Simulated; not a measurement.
All-electron atom: Pu76+ in [Ar]. Calculated with a radial shooting solver on a logarithmic mesh with Libxc functionals: scalar-relativistic Kohn-Sham, BLYP, spin-polarised, spherical densities, finite nucleus; Fermi nuclear charge, rms radius 5.8948 fm.

Normalised radial functions P(r) = r R(r), r in bohr:

```
   r/bohr * 2s, o 2p, + 3p (the largest magnitude, 4.41, reaches the edge; | marks zero, & curves that meet)
0.0005925                             &    *
0.0006627                             &     *
0.0007354                             &     *
 0.000816                             &      *
0.0009127                             &      *
 0.001013                             &       *
 0.001133                             &       *
 0.001257                             &        *
 0.001395                             &        *
  0.00156                             +o        *
 0.001731                             +o         *
 0.001921                             +o         *
 0.002148                             |&          *
 0.002384                             |&          *
 0.002645                             |&           *
 0.002958                             |&           *
 0.003283                             |+o           *
 0.003672                             |+o           *
 0.004074                             |+o            *
 0.004521                             | +o           *
 0.005056                             | +o           *
  0.00561                             | + o          *
 0.006225                             |  +o          *
 0.006963                             |  + o        *
 0.007726                             |  +  o       *
 0.008573                             |   +  o     *
 0.009589                             |    +  o  *
  0.01064                             |    +   o*
   0.0119                             |     + *  o
  0.01321                             |    * +    o
  0.01465                             |  *   +      o
  0.01639                            *|       +      o
  0.01819                         *   |        +       o
  0.02018                      *      |         +        o
  0.02257                  *          |          +         o
  0.02504               *             |          +          o
  0.02801           *                 |          +            o
  0.03108        *                    |          +             o
  0.03449     *                       |          +              o
  0.03858   *                         |         +               o
   0.0428  *                          |        +                o
   0.0475  *                          |      +                 o
  0.05312   *                         |   +                   o
  0.05895    *                        |+                    o
  0.06541      *                    + |                   o
  0.07316         *             +     |                 o
  0.08118             *      +        |              o
   0.0908                &            |           o
   0.1007              +    *         |        o
   0.1118            +         *      |      o
    0.125           +            *    |    o
   0.1387           +              *  |  o
    0.154            +              * | o
   0.1722              +             *|o
   0.1911                 +           *o
    0.212                    +        &
   0.2371                      +      &
   0.2631                         +   &
   0.2943                          +  &
   0.3266                            +&
   0.3624                            +&
   0.4053                             &
   0.4497                             &
```

2s: eigenvalue -29572 eV, 1 radial node at r = 0.0161 bohr, <r> = 0.0551 bohr, 90 % of the charge inside 0.0860 bohr. 2p: eigenvalue -25561 eV, 0 radial nodes, <r> = 0.0515 bohr, 90 % of the charge inside 0.0841 bohr. 3p: eigenvalue -10460.4 eV, 1 radial node at r = 0.0617 bohr, <r> = 0.138 bohr, 90 % of the charge inside 0.204 bohr.

Timing: the run behind this took 0.12 s on one thread (processor not recorded).
